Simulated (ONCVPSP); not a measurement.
# What one change does to a pseudopotential (neptunium (Np), ONCV)

neptunium (Np), optimised norm-conserving Vanderbilt (ONCV), made with ONCVPSP 4.0.1 (PBE, non-relativistic). Core [Xe] 4f14 5d10, reference 5f4 6s2 6p6 6d1 7s2. Waves: 6s+7s: rc 2.50 bohr, ncon 4, nbas 8, qcut 5.4 1/bohr, 2 projectors; 6p: rc 2.65 bohr, ncon 4, nbas 7, qcut 5 1/bohr, 2 projectors, debl 0.6 Ha; 6d: rc 4.00 bohr, ncon 5, nbas 10, qcut 4 1/bohr, 1 projector; 5f: rc 1.20 bohr, ncon 4, nbas 7, qcut 10.7 1/bohr, 2 projectors, debl 2.8 Ha. Local part: polynomial inside 0.85 bohr (lpopt 3, dvloc0 6 Ha). Core correction: polynomial model core, fcfact 0.5.

In the p channel the program set the typed energies aside and used -0.839, 0.250 Ha.

All-electron outer shells of the reference configuration (PBE, non-relativistic, ld1.x):

```tsv
shell	level (eV)	outermost node (bohr)	outermost maximum (bohr)
5d	-110.70	0.42	0.78
6s	-36.92	0.87	1.52
6p	-22.83	0.91	1.66
5f	-11.14	0.42	0.96
6d	-3.75	1.04	2.24
7s	-3.47	1.98	4.02
```

Change: scalar-relativistic. In the p channel the program set the typed energies aside and used -0.882, 0.250 Ha.

Cutoffs: the cutoffs (Ha) at which the residual kinetic energy of the hardest occupied pseudo-wave falls to 1 and 0.1 mHa per electron; they do not see the model core or the augmentation charge, which bear on the density cutoff. Errors are all-electron minus pseudo energies relative to the spin-unpolarised reference configuration.

**Question.** What does the change do?

**Answer.** The potential gets neither clearly harder nor softer (58 Ha and 128 Ha → 56 Ha and 121 Ha); both files keep a bound ghost (d, p, s); the number of tests with a reliable result goes from 4 to 3; of the 3 tests that both files solve, the error grows in 2 and shrinks in 1 by more than 15 % and 0.3 meV (median size 1.7 → 14.1 meV).

| quantity | base | changed |
| --- | --- | --- |
| cutoff, loose | 58 Ha | 56 Ha |
| cutoff, tight | 128 Ha | 121 Ha |
| loose cutoff by channel | s 9.5 Ha, p 7.7 Ha, d 4.9 Ha, f 58 Ha | s 9.2 Ha, p 5.4 Ha, d 4.7 Ha, f 56 Ha |
| bound ghosts | s, p, d | s, p, d |
| GHOST(+) flags under 300 eV | s at 96.8 eV | none |
| tests with a reliable result | 4 of 4 | 3 of 4 |
| error for 5f4 6s2 6p6 6d1 7s1, meV [ΔE 5.66 → 6.82 eV] | -0.2 | -4.6 |
| error for 5f4 6s2 6p6 6d1 7s0, meV [ΔE 16.03 → 19.07 eV] | -1.7 | -14 |
| error for 5f3 6s2 6p6 6d1 7s2, meV [ΔE 17.08 → 9.60 eV] | -74 | +40 |
| s: phases at 2.54 bohr within 0.05 rad from the reference energy up to (Ha; the scan ends near 5) | 3.1 | 3.3 |
| p: phases at 2.69 bohr within 0.05 rad from the reference energy up to (Ha; the scan ends near 5) | 4.2 | 4.2 |
| d: phases at 4.07 bohr within 0.05 rad from the reference energy up to (Ha; the scan ends near 5) | 2.1 | 2.2 |
| f: phases at 1.22 bohr within 0.05 rad from the reference energy up to (Ha; the scan ends near 5) | to the end of the scan | to the end of the scan |
| rms error of d²Exc/dni dnj with the model core, mHa | 0.79 | 1.14 |

 A true bound ghost makes a file unfit for plane-wave use even where its test errors are small: the radial tests pick states by their node count and pass the ghost by.

The phases are scanned on a grid, which can step over a narrow ghost, so a range of agreement may be shorter than given.

Of two timed runs behind this, the shorter took 5.1 s of wall time and the longer 5.4 s, on one thread (processor not recorded).
